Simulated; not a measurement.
Program: an electronic-structure code.

The input (input.yaml):

```yaml
crystal:
  periodic: [false, false, false]
  atoms:
    - { symbol: Li, position_ang: [-0.937009, -1.603667, 0.261605] }
    - { symbol: O, position_ang: [0.787582, -1.500171, 0.653032] }
    - { symbol: Si, position_ang: [0.778664, 0.063983, 0.068565] }
    - { symbol: Si, position_ang: [-1.367726, 0.688694, 0.097168] }
    - { symbol: H, position_ang: [2.156445, 0.453909, -0.322835] }
    - { symbol: H, position_ang: [-0.787009, -1.503667, 0.261605] }
magnetization:
  spin_polarized: true
  initial_magnetization: 1
basis:
  gaussian: { orbitals: STO-3G }
hamiltonian:
  xc: blyp
  dispersion: d4
md:
  timestep: 0.5
  n_steps: 25
  ensemble: nvt_nose_hoover
  temperature: 300.0
  initial_velocities: maxwell_boltzmann
  seed: 364226
```

Run as:

```bash
$ dft run input.yaml --threads 1 --pin off --max-ram 2048MiB --backend cpu --events-out ev --progress --plain --runs-dir out
```

Question: What happens when this is run, and what is wrong with the input?

Answer: The last atom was typed 0.18 Å from the first. The program accepted the input, but its numbers aren't properties of this system. The run went to its last step.

```
md step     0: t =     0.00 fs  T =   300.0 K  F+E_penalty+E_count = -17700.95053197 eV  E_kin = 0.155112 eV  conserved = -17700.79541997 eV  (155 SCF iters)
[... lines left out ...]
Total energy: -17815.33049741 eV, -654.7013201152 hartree
Atom 0 at    -2.307712    -2.516667     0.302109 Å, force     1.314484     1.567169     0.092299 eV/Å
Atom 1 at     0.752176    -1.463495     0.614338 Å, force    -0.961060     1.749401    -0.965174 eV/Å
Atom 2 at     0.656249     0.203957    -0.008442 Å, force     1.523992    -3.342147     0.907680 eV/Å
Atom 3 at    -1.385966     0.683057     0.092569 Å, force    -2.155489    -0.445515     0.029132 eV/Å
Atom 4 at     2.028237     0.510816    -0.387479 Å, force     0.278089     0.471094    -0.063927 eV/Å
Atom 5 at    13.259284     0.400337     2.935238 Å, force    -0.000017    -0.000002    -0.000011 eV/Å
Dipole moment:     0.140626     0.392693    -0.145088 e Å
```

The BLYP-D4/STO-3G dynamics run behind this (6 atoms in its input) took 67 s on one thread of Intel Xeon Platinum 8175M (Skylake/Cascade Lake), with a peak memory of 0.12 GiB. The host was shared with other jobs. The program was a development build.
